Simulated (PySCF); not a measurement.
Nuclear repulsion and electron count by hand

System: CH₂NO (SMILES N[C]=O), doublet, geometry from GFN2-xTB. Level: PBE0/6-31G* (PySCF). Sums are taken with unrounded values, so a last digit can differ.

Coordinates (Å):

```
atom         x         y         z
----  --------  --------  --------
O1    -0.26239   1.20792  -0.01401
C2    -0.41468   0.01680   0.00061
N3     0.43486  -0.99377   0.01109
H4     0.09501  -1.93993   0.02314
H5     1.44821  -0.86780   0.00758
```

Task: Work out the nuclear repulsion energy and the numbers of alpha and beta electrons.

Result: In atomic units each pair adds Z_i Z_j / r_ij, with r in bohr (1 bohr = 0.529177 Å).
| pair | r (Å) | r (bohr) | Z_i Z_j | term (Eh) |
|---|---|---|---|---|
| O1-C2 | 1.2009 | 2.2694 | 48 | 21.1511 |
| O1-N3 | 2.3096 | 4.3645 | 56 | 12.8308 |
| O1-H4 | 3.1683 | 5.9872 | 8 | 1.3362 |
| O1-H5 | 2.6898 | 5.0831 | 8 | 1.5739 |
| C2-N3 | 1.3203 | 2.4949 | 42 | 16.8342 |
| C2-H4 | 2.0222 | 3.8213 | 6 | 1.5701 |
| C2-H5 | 2.0623 | 3.8971 | 6 | 1.5396 |
| N3-H4 | 1.0054 | 1.9000 | 7 | 3.6843 |
| N3-H5 | 1.0212 | 1.9297 | 7 | 3.6275 |
| H4-H5 | 1.7265 | 3.2626 | 1 | 0.3065 |
The sum is 64.4542 Eh; PySCF gives 64.4542 Eh. The atomic numbers add up to 23, so at charge +0 there are 23 electrons; multiplicity 2 means 1 unpaired, so 12 alpha and 11 beta.
